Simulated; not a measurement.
Q: Coulomb parameter of the 5d shell of the rhenium ion Re3+ in the model configuration [Xe] 4f14 5d3 6p1, as a second difference U = [E(n + 1) + E(n - 1) - 2 E(n)] / (1)^2 with all orbitals relaxed. "Bare": the charge of the atom changes with n. "Screened": the 6p shell takes up the change at fixed total charge, which measures U(5d,5d) + U(6p,6p) - 2 U(5d,6p). All-electron calculation, scalar-relativistic Kohn-Sham, PBE, spin-unpolarised, spherical densities, finite nucleus; Fermi nuclear charge, rms radius 5.3698 fm. Program: a radial shooting solver on a logarithmic mesh with Libxc functionals. Estimate both.

A: U(bare) = 12.449 eV, U(screened by 6p) = 1.915 eV, against the Slater integral F0(5d,5d) = 15.099 eV with frozen orbitals.

Time and hardware: 5 timed runs behind this took 0.21 to 0.28 s of wall time each (median 0.24 s), on one thread (processor not recorded).
